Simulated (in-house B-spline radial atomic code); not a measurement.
Whole-atom quantities along the 76-electron series, configuration [Xe] 4f14 5d8. Computed with a radial B-spline atomic code at the basis-set limit: non-relativistic Hartree-Fock, average of the configuration, point nuclei.

This level leaves out relativity, spin-orbit splitting included, which matters for heavy ions.

| ion | Z | E/Z² (Eh) | Σ<r²> (bohr²) | n(0)/Z³ (bohr⁻³) | Lamb diamagnetic shielding (ppm) | repulsion over attraction |
| --- | --- | --- | --- | --- | --- | --- |
| Fr11+ | 87 | -2.9652 | 21.112 | 0.7201 | 10783.9 | 0.15074 |
| Ra12+ | 88 | -2.9772 | 19.978 | 0.72041 | 10938.6 | 0.1497 |
| Ac13+ | 89 | -2.989 | 18.948 | 0.72071 | 11093.3 | 0.14866 |
| Th14+ | 90 | -3.0007 | 18.007 | 0.721 | 11247.8 | 0.14762 |
| Pa15+ | 91 | -3.0121 | 17.144 | 0.7213 | 11402.3 | 0.14658 |
| U16+ | 92 | -3.0234 | 16.35 | 0.72158 | 11556.6 | 0.14554 |
| Np17+ | 93 | -3.0345 | 15.616 | 0.72186 | 11711 | 0.1445 |
| Pu18+ | 94 | -3.0455 | 14.936 | 0.72214 | 11865.2 | 0.14347 |
| Am19+ | 95 | -3.0562 | 14.304 | 0.72242 | 12019.5 | 0.14244 |
| Cm20+ | 96 | -3.0668 | 13.716 | 0.72269 | 12173.6 | 0.14142 |
| Bk21+ | 97 | -3.0773 | 13.166 | 0.72295 | 12327.8 | 0.1404 |
| Cf22+ | 98 | -3.0876 | 12.652 | 0.72321 | 12481.9 | 0.1394 |
| Es23+ | 99 | -3.0977 | 12.17 | 0.72347 | 12635.9 | 0.1384 |
| Fm24+ | 100 | -3.1077 | 11.717 | 0.72372 | 12789.9 | 0.1374 |
| Md25+ | 101 | -3.1175 | 11.291 | 0.72397 | 12943.9 | 0.13642 |
| No26+ | 102 | -3.1272 | 10.889 | 0.72422 | 13097.8 | 0.13544 |
| Lr27+ | 103 | -3.1367 | 10.51 | 0.72446 | 13251.8 | 0.13448 |
| Rf28+ | 104 | -3.1461 | 10.152 | 0.7247 | 13405.7 | 0.13352 |
| Db29+ | 105 | -3.1554 | 9.813 | 0.72493 | 13559.5 | 0.13257 |
| Sg30+ | 106 | -3.1645 | 9.4916 | 0.72516 | 13713.4 | 0.13163 |
| Bh31+ | 107 | -3.1735 | 9.1867 | 0.72539 | 13867.2 | 0.1307 |
| Hs32+ | 108 | -3.1823 | 8.8971 | 0.72561 | 14021 | 0.12978 |

Task: With what power of Z does the column «Σ<r²> (bohr²)» change over this range?

Result: A fit of the logarithm of its size against log Z from Z = 87 to 108 has slope -3.96. Unscreened non-relativistic hydrogenic orbitals would give -2.

Time and hardware: 22 timed runs behind this took 0.07 to 0.19 s of wall time each (median 0.12 s), on one thread (processor not recorded).
